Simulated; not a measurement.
Saddle point of CH$_{4}$F$_{2}$OSi, closed shell (CH₄F₂OSi ([CH3][O][SiH]([F])[F]) → CH₄O ([CH3][OH]) + SiF₂ (still joined by a long Si–O bond); bonds formed: O2–H4; bonds broken: Si1–H4; bonds weakened to dative contacts: Si1–O2), PBE0-D4/def2-TZVP structure:

Si1  (-1.476, 0.228, 0.714)
O2  (0.038, 0.702, -0.114)
C3  (1.164, -0.116, -0.461)
H4  (-0.191, 1.195, 1.034)
F5  (-2.602, 0.290, -0.417)
F6  (-1.258, -1.348, 0.924)
H7  (2.041, 0.524, -0.544)
H8  (0.958, -0.582, -1.425)
H9  (1.327, -0.892, 0.289)
(Å)

Energies are electronic, without zero-point energy. Barriers and step energies count from the start structure reached by relaxing down the imaginary mode; all methods use the PBE0-D4 structures, on which another method's saddle can fall below an end. Computed with an electronic-structure code (basis: def2-TZVPP, with def2-QZVPP for the basis limit); correlated methods freeze the cores. B3LYP uses VWN-RPA correlation. Extrapolation: Hartree–Fock as exp(−7.88 √X), correlation as X^−2.97.

| method | barrier (kcal/mol) | step energy (kcal/mol) |
| --- | --- | --- |
| SPW92 | 64.70 | 44.34 |
| PBE-D4 | 67.54 | 43.95 |
| BLYP-D4 | 70.05 | 43.87 |
| r2SCAN-D4 | 75.55 | 51.74 |
| B97M-V | 77.18 | 49.96 |
| PBE0-D4 | 76.34 | 48.68 |
| B3LYP-D4 | 77.04 | 47.82 |
| r2SCAN0-D4 | 81.25 | 53.52 |
| BHLYP-D4 | ? | 52.65 |
| CAM-B3LYP-D4 | 80.13 | 49.54 |
| wB97X-V | 81.04 | 50.24 |
| wB97M-V | ? | 46.25 |
| B2PLYP | 79.52 | 50.32 |
| PBE-QIDH | 82.67 | 53.23 |
| RPA on PBE | ? | 48.49 |
| HF | 101.37 | 58.52 |
| MP2 | 81.65 | 53.31 |
| CCSD | 84.81 | 51.62 |
| CCSD(T) | 81.05 | 50.52 |

Problem. Fill in the withheld barriers. (An estimate is asked for; the value comes from the calculation.)

Solution. The calculation gives: wB97M-V 78.29; RPA on PBE 78.56; BHLYP-D4 86.87 kcal/mol. Each is the energy of the saddle less that of the start structure, by the same method.

For comparison, the barrier by CCSD(T) at an estimated basis limit (MP2 extrapolated from triple and quadruple zeta, plus CCSD(T) − MP2 in triple zeta) is 80.70 kcal/mol.

T1 diagnostic: at most 0.015. The restricted Hartree–Fock reference is unstable towards an unrestricted one at one or more of these structures.

Losses and insertions of silylenes and their heavier kin drive the gas-phase chemistry of silicon and germanium vapour deposition.

Labels in which every atom is bracketed show which atoms are joined, not bond orders.

For scale, one of the runs: CCSD(T)/def2-TZVPP, 222 basis functions, launched by `dft run in.yaml --threads 4 --pin off --events-out ev --progress --plain --max-ram 9574MiB`. Hardware: 4 CPU threads of an Arm Neoverse V2, shared host. Wall time 110 s; peak host memory 3.7 GiB.
